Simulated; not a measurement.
Reactions of C₄H₃F₃ (`FC1=CC(F)(F)C1`).

Isolated molecules relaxed with PBE0-D4/def2-TZVP; ΔE leaves out vibrations. CCSD(T)/CBS adds triple-zeta CCSD(T) − MP2 to the extrapolated MP2 energy (def2 sets, frozen cores). This one scheme is used for every species, atoms too. DFT in def2-TZVPP. Open shells (•) are unrestricted, without spin–orbit coupling. Spin–orbit coupling would lower the free atoms: a little for C, F. Each species was taken in one conformer, which may not be the lowest.

| reaction | r2SCAN-D4 (eV) | CCSD/CBS(def2) (eV) | B97M-V (eV) | ωB97M-V (eV) | CCSD(T)/CBS(def2) (eV) |
| --- | --- | --- | --- | --- | --- |
| `FC1=CC(F)(F)C1` → `FCC#CC(F)F` | 0.88 | 0.74 | 0.90 | 0.86 | 0.76 |
| `FC1=CC(F)(F)C1` → 4 C• + 3 F• + 3 H• | 45.46 | 44.04 | 45.23 | 45.32 | 44.99 |
| `FC1=CC(F)(F)C1` + H₂ → `FC1(F)C=CC1` + H–F | -0.70 | -0.98 | -0.72 | -0.79 | -0.95 |
| `FC1=CC(F)(F)C1` → `FC1=C(F)C(F)C1` | 0.48 | 0.50 | 0.47 | 0.51 | 0.50 |
| `FC1=CC(F)(F)C1` → `FC1C=CC1(F)F` | 0.21 | 0.13 | 0.22 | 0.17 | 0.13 |
| `FC1=CC(F)(F)C1` → `CC#CC(F)(F)F` | 0.03 | -0.01 | 0.04 | 0.06 | 0.00 |
| `FC1=CC(F)(F)C1` → `FC1=CCC1(F)F` | 0.16 | 0.14 | 0.16 | 0.15 | 0.14 |
| `FC1=CC(F)(F)C1` → `FC1=C[C@H](F)[C@H]1F` | 0.41 | 0.37 | 0.40 | 0.40 | 0.37 |
| `FC1=CC(F)(F)C1` + H₂ → `FC1=CC(F)C1` + H–F | -0.50 | -0.73 | -0.53 | -0.56 | -0.70 |
| `FC1=CC(F)(F)C1` → `C=C(F)C=C(F)F` | -0.18 | 0.01 | -0.16 | -0.01 | -0.01 |

Largest T1 diagnostic: 0.013, for `C=C(F)C=C(F)F`.

Wall-clock times of runs on species here (2 to 10 atoms): PBE0-D4/def2-TZVPP single point (12 runs), 0.05 to 3.3 s each; B97M-V/def2-TZVPP single point (12 runs), 0.15 to 10 s each; PBE0-D4/def2-TZVP relaxation (12 runs), 0.15 to 74 s each; CCSD(T)/def2-TZVPP single point (12 runs), 0.1 s to 6 min each. They ran on 2 to 4 threads of various Arm Neoverse and Intel Xeon processors (where recorded). Some hosts were shared with other jobs. The program was a development build.
